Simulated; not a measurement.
The numbers below are computed, except where a source is named.
Dispersion coefficients C6 (hartree bohr^6) between ground-configuration atoms and ions, from the Casimir-Polder integral (3/pi) of alpha_A(iw) alpha_B(iw). Code: a radial shooting solver on a logarithmic mesh with Libxc functionals. Model: scalar-relativistic Kohn-Sham, LDA (Slater exchange, Perdew-Wang correlation), spin-polarised, spherical densities, finite nucleus; open shells are filled with parallel spins first (spin-orbit coupling, left out, can overturn this in heavy ions); Fermi nuclear charge, rms radius of each element as measured or else 0.836 A^(1/3) + 0.57 fm. Response by self-consistent Sternheimer equations with the Hartree and adiabatic LDA kernel, the relativistic mass of each level held fixed and spin-orbit coupling left out. For heavy and open-shell atoms this level of theory can miss by tens of per cent.

C6,Hs+,Li,He,N+,Mn3+,Dy,Er2+
Hs+,300.7,,,,,,
Li,390.1,1142,,,,,
He,23.14,24.93,1.865,,,,
N+,49.75,57.02,3.948,8.402,,,
Mn3+,35.55,32.50,2.969,6.192,5.211,,
Dy,671.6,1485,45.87,102.6,63.45,2125,
Er2+,107.1,118.3,8.654,18.26,14.42,214.0,41.26

Static polarisabilities (bohr^3): Hs+ ([Rn] 5f14 6d5 7s2) 27.98, Li ([He] 2s1) 143.6, He ([He]) 1.658, N+ ([He] 2s2 2p2) 3.884, Mn3+ ([Ar] 3d4) 2.082, Dy ([Xe] 4f10 6s2) 146.1, Er2+ ([Xe] 4f12) 8.374. The combination rule 2 Ca Cb / ((alpha_b/alpha_a) Ca + (alpha_a/alpha_b) Cb) gives 208.3 for Er2+-Dy, against 214.0 from the integral.

Run times: 7 timed runs behind this took 0.08 to 4.8 s of wall time each (median 0.51 s), on one thread (processor not recorded).
